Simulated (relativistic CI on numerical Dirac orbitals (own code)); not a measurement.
## Es IV: computed level list

Method of calculation: Dirac-Coulomb-Breit CI, orbitals from a KLI potential per configuration, model QED (radiative potential, 1s self-energy scaled to tabulated hydrogen-like ionisation energies), valence Slater integrals scaled by 0.75 (own radial code, finite nucleus).

CI space (outside the closed core [Rn]): 5f10.

The lowest level is 5f10 5I_8, with 73 % of that term; Hund's rules for 5f10 give 5I with J = 8, in agreement.

| No. | Configuration | Term | J | E (cm⁻¹) | % | Lifetime (s) | jj configuration (%) |
| --- | --- | --- | --- | --- | --- | --- | --- |
| 1 | 5f10 | 5I | 8 | 0.0 | 73 |  | 5f7/2^4 (83) |
| 2 | 5f10 | 3G | 5 | 10199.0 | 43 |  | 5f7/2^4 (89) |
| 3 | 5f10 | 5I | 7 | 10828.9 | 87 | 1.99e-02 | 5f5/2^5 5f7/2^5 (90) |
| 4 | 5f10 | 3D | 2 | 12251.5 | 28 |  | 5f7/2^4 (95) |
| 5 | 5f10 | 5I | 6 | 12974.0 | 42 | 2.39e+00 | 5f7/2^4 (54) |
| 6 | 5f10 | 3F | 4 | 16933.3 | 33 | 1.22e+02 | 5f7/2^4 (69) |
| 7 | 5f10 | 3H | 4 | 18187.6 | 22 | 1.77e-01 | 5f7/2^4 (50) |
| 8 | 5f10 | 3K | 8 | 18644.2 | 35 | 1.78e-02 | 5f5/2^5 5f7/2^5 (74) |
| 9 | 5f10 | 5I | 5 | 18856.5 | 44 | 5.54e-02 | 5f5/2^5 5f7/2^5 (79) |
| 10 | 5f10 | 5G | 6 | 21012.8 | 61 | 3.12e-02 | 5f5/2^5 5f7/2^5 (52) |
| 11 | 5f10 | 5S | 2 | 21287.9 | 47 | 9.12e-02 | 5f5/2^5 5f7/2^5 (65) |
| 12 | 5f10 | 3G | 4 | 21769.5 | 30 | 3.07e-02 | 5f5/2^5 5f7/2^5 (71) |
| 13 | 5f10 | 5F | 3 | 22591.2 | 62 | 5.68e-02 | 5f5/2^5 5f7/2^5 (90) |
| 14 | 5f10 | 3D | 1 | 23198.7 | 47 | 3.09e-02 | 5f5/2^5 5f7/2^5 (95) |
| 15 | 5f10 | 5G | 5 | 24411.1 | 39 | 3.66e-02 | 5f5/2^5 5f7/2^5 (74) |
| 16 | 5f10 | 3L | 9 | 24732.7 | 83 | 1.46e-01 | 5f5/2^5 5f7/2^5 (99) |
| 17 | 5f10 | 3F | 2 | 25844.7 | 44 | 5.70e-02 | 5f5/2^5 5f7/2^5 (60) |
| 18 | 5f10 | 3K | 7 | 25995.7 | 50 | 3.48e-02 | 5f5/2^5 5f7/2^5 (77) |
| 19 | 5f10 | 5I | 4 | 27249.8 | 26 | 2.69e-02 | 5f5/2^5 5f7/2^5 (49) |
| 20 | 5f10 | 5G | 3 | 28206.2 | 38 | 3.29e-02 | 5f5/2^5 5f7/2^5 (91) |
| 21 | 5f10 | 3H | 6 | 28969.6 | 51 | 9.77e-03 | 5f5/2^4 5f7/2^6 (57) |
| 22 | 5f10 | 3M | 10 | 29252.5 | 92 | 2.86e+00 | 5f5/2^5 5f7/2^5 (93) |
| 23 | 5f10 | 5G | 5 | 30857.8 | 34 | 1.51e-02 | 5f5/2^4 5f7/2^6 (44) |
| 24 | 5f10 | 3K | 6 | 30933.1 | 37 | 4.22e-02 | 5f5/2^5 5f7/2^5 (63) |
| 25 | 5f10 | 3F | 3 | 32504.8 | 32 | 3.56e-02 | 5f5/2^5 5f7/2^5 (80) |
| 26 | 5f10 | 5F | 2 | 33292.6 | 54 |  | 5f5/2^4 5f7/2^6 (70) |
| 27 | 5f10 | 3P | 0 | 33796.2 | 75 |  | 5f5/2^4 5f7/2^6 (39) |
| 28 | 5f10 | 3I | 5 | 34078.9 | 29 |  | 5f5/2^5 5f7/2^5 (60) |
| 29 | 5f10 | 1L | 8 | 34080.4 | 45 |  | 5f5/2^5 5f7/2^5 (59) |
| 30 | 5f10 | 1G | 4 | 34891.2 | 40 |  | 5f5/2^5 5f7/2^5 (66) |
| 31 | 5f10 | 3P | 1 | 35357.0 | 67 |  | 5f5/2^4 5f7/2^6 (63) |
| 32 | 5f10 | 3I | 6 | 35564.2 | 44 |  | 5f5/2^5 5f7/2^5 (58) |
| 33 | 5f10 | 3I | 7 | 35644.4 | 40 |  | 5f5/2^5 5f7/2^5 (49) |
| 34 | 5f10 | 3K | 8 | 35921.1 | 32 |  | 5f5/2^4 5f7/2^6 (89) |
| 35 | 5f10 | 3G | 3 | 35939.1 | 37 |  | 5f5/2^4 5f7/2^6 (83) |
| 36 | 5f10 | 1D | 2 | 36771.7 | 27 |  | 5f5/2^4 5f7/2^6 (53) |
| 37 | 5f10 | 3H | 4 | 36939.4 | 29 |  | 5f5/2^5 5f7/2^5 (51) |
| 38 | 5f10 | 3F | 2 | 38635.3 | 34 |  | 5f5/2^4 5f7/2^6 (53) |
| 39 | 5f10 | 5G | 4 | 39010.9 | 60 |  | 5f5/2^4 5f7/2^6 (88) |
| 40 | 5f10 | 1D | 2 | 39204.7 | 33 |  | 5f5/2^4 5f7/2^6 (64) |
| 41 | 5f10 | 3L | 7 | 39327.8 | 43 |  | 5f5/2^4 5f7/2^6 (65) |
| 42 | 5f10 | 3G | 4 | 39625.7 | 23 |  | 5f5/2^4 5f7/2^6 (61) |
| 43 | 5f10 | 3M | 9 | 40203.2 | 83 |  | 5f5/2^4 5f7/2^6 (99) |
| 44 | 5f10 | 5D | 1 | 40584.2 | 66 |  | 5f5/2^5 5f7/2^5 (54) |
| 45 | 5f10 | 3F | 3 | 41458.2 | 32 |  | 5f5/2^5 5f7/2^5 (52) |

Energies count from the lowest computed level; lifetimes are radiative, by E1, M1, E2, M2 decay to levels of this space only; some are left blank where a channel outside the calculation adds to the decay or the decay crosses a small, uncertain gap. Filled j subshells are mostly left out of the jj labels.

The mean weight of the leading LS term, summed over parents, in these 45 levels is 46 %, and that of the leading jj configuration (from the same eigenvectors) 69 %, so jj coupling describes them better and the LS labels are nominal.

One configuration and one scale for all Slater integrals: terms of lower spin can come out thousands of cm⁻¹ low, and their order can be wrong.

LS names give the leading component of a level, which can be under half, so a name can repeat, a term be missing and a line seem to break the LS rules.

Cost: the calculation behind this took 0.21 s of wall time on one thread (processor not recorded).
